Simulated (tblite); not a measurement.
Here is a computed GFN2-xTB geometry (Å):
```
C 
C   1  1.5337
F   2  1.3844  1  108.68
C   2  1.4773  1  113.08  3   121.77
S   4  1.7442  2  118.67  1    69.55
C   5  1.8678  4   97.08  2   124.70
O   5  1.4635  4  106.89  2    15.32
H   1  1.0869  2  109.31  3    55.34
H   1  1.0871  2  109.98  3   -64.57
H   1  1.0856  2  108.89  3   174.97
H   2  1.0998  1  108.92  3  -115.69
H   4  1.0761  2  119.04  1   -84.17
H   6  1.0845  5  107.30  4  -179.69
H   6  1.0827  5  107.98  4    60.69
H   6  1.0835  5  108.60  4   -60.13
```
Z-matrix in Å and degrees, rows numbered from 1.

Doublet state.

(1) Read off the bonds between heavy atoms and their formal orders.

(2) Which species is it?

(3) What is the point group of this geometry?

(4) Classify the heavy atoms.

(5) What is the arrangement about C1?

(6) What is the arrangement about S5?

Answers

(1) C1–C2 (single); C2–F3 (single); C2–C4 (single); C4–S5 (single); S5–C6 (single); S5–O7 (double). Hydrogens: H8, H9, H10 on C1; H11 on C2; H12 on C4; H13, H14, H15 on C6. The orders are those of one drawing; other resonance forms can be drawn.

(2) `C[C@@H](F)[CH][S@](C)=O`, C4H8FOS.

(3) C1 (no symmetry element, even within 0.4 Å).

(4) C1: carbon bonded to C and 3 H; C2: carbon bonded to 2 C, F and H; F3: fluorine bonded to C; C4: carbon bonded to C, S and H; S5: sulfur bonded to 2 C and O; C6: carbon bonded to S and 3 H; O7: oxygen bonded to S.

(5) It has 4 neighbours (C2, H8, H9, H10) and is tetrahedral (angles from 108.9° to 110.0°).

(6) It has 3 neighbours (C4, C6, O7) and is pyramidal (angles 106.9°, 106.2° and 97.1°, sum 310.2°, 0.70 Å off the plane of its three neighbours).

Run time: the GFN2-xTB geometry optimisation behind this (15 atoms in its input) needed 1.2 s (wall time) on one thread of Intel Xeon at 2.5 GHz, with a peak memory of 0.18 GiB. The host was shared with other jobs, which can slow a run.
